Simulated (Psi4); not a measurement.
F$_{2}$La, charge +1, quintet, at a GFN2-xTB geometry of the parent state (such geometries of metal compounds can be far from the true shape) (the quintet is a highly excited state, set on purpose: the ground state, La(III) with two fluorides, is a closed-shell singlet) (core potentials on La).

Input for Psi4:
```
memory 2 GB

molecule {
1 5
  La    0.33966094    0.23556775    0.06908115
  F    -1.54856663    0.24526234   -1.27331975
  F    -0.60261932   -1.73719143    0.83580577
}

set basis def2-tzvp
set reference uks

energy('r2scan')
print_variables()
```

Problem. What does this run give for the <S^2>, total energy, number of basis functions, nuclear repulsion energy?

Solution. 
```
Item                              Value
-------------------------  ------------
<S^2>                             6.012
total energy               -230.6810 Eh
number of basis functions           102
nuclear repulsion energy     59.3007 Eh
```

These values belong to the state on which the SCF converged, which isn't shown to be the lowest.

Problem. Roughly what does it cost on one core?

Solution. around 18 core-seconds (rough).
